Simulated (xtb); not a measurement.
H₂Al₂F₄O₂, singlet, at a GFN2-xTB geometry (such geometries of metal compounds can be far from the true shape).

Input for xtb:
```
$ xtb mol.xyz --gfn 1 --etemp 1000 --json

# file mol.xyz
10

Al     1.32132977     0.15155111    -0.00433583
Al    -1.32132977    -0.15155111     0.00433583
O     -0.13922534     1.21389574     0.00107476
H     -0.24817498     2.16381979     0.00191581
F      2.10252765     0.23987799     1.43125688
F      2.09292364     0.24132309    -1.44502389
O      0.13922534    -1.21389574    -0.00107476
H      0.24817498    -2.16381979    -0.00191581
F     -2.09292364    -0.24132309     1.44502389
F     -2.10252765    -0.23987799    -1.43125688
```

What does this run give for the HOMO-LUMO gap, dipole moment, partial charges in atom order, total energy (a free energy at this electronic temperature)?


```
Quantity                                                                                                                                                 Value
-----------------------------------------------------------  -------------------------------------------------------------------------------------------------
HOMO-LUMO gap                                                                                                                                          5.58 eV
dipole moment                                                                                                                                           0.00 D
partial charges in atom order                                Al1 0.82, Al2 0.82, O3 -0.53, H4 0.38, F5 -0.33, F6 -0.33, O7 -0.53, H8 0.38, F9 -0.33, F10 -0.33
total energy (a free energy at this electronic temperature)                                                                                        -34.0751 Eh
```
